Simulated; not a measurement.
Species: F4+. Configuration: [He] 2s2 2p1 (the NIST ground configuration).

Method: scalar-relativistic Kohn-Sham, PW91, spin-polarised, spherical densities, point nucleus; open shells are filled with parallel spins first; computed with a radial shooting solver on a logarithmic mesh with Libxc functionals.

Energy parts (eV):
total: -2512.135
kinetic: 2513.354
electron-nucleus: -5497.526
Hartree: 681.455
exchange-correlation: -209.418

Orbitals (lengths in bohr, moments of r in powers of bohr):
| orbital | occ. | eigenvalue (eV) | <r^2> |
|---|---|---|---|
| 1s up | 1 | -778.2729 | 0.04173 |
| 1s down | 1 | -776.8364 | 0.04156 |
| 2s up | 1 | -118.3014 | 0.8204 |
| 2s down | 1 | -114.8881 | 0.8385 |
| 2p up | 1 | -101.0860 | 0.7211 |
| 2p down | 0 | -97.3906 | 0.7443 |

The highest occupied level is 2p up at -101.09 eV. For comparison, the ionisation energy in NIST's Atomic Spectra Database is 114.25 eV (semi-empirical). In exact Kohn-Sham theory the highest level is minus the ionisation energy, but local and semilocal functionals leave it too shallow, through self-interaction and a potential that decays too fast; potentials with the right tail come closer. The density falls to 0.001 e/bohr^3 at r = 2.07 bohr. Spin moment in Bohr magnetons: 1.

Run time: the calculation behind this took 0.1 s of wall time on one thread (processor not recorded).
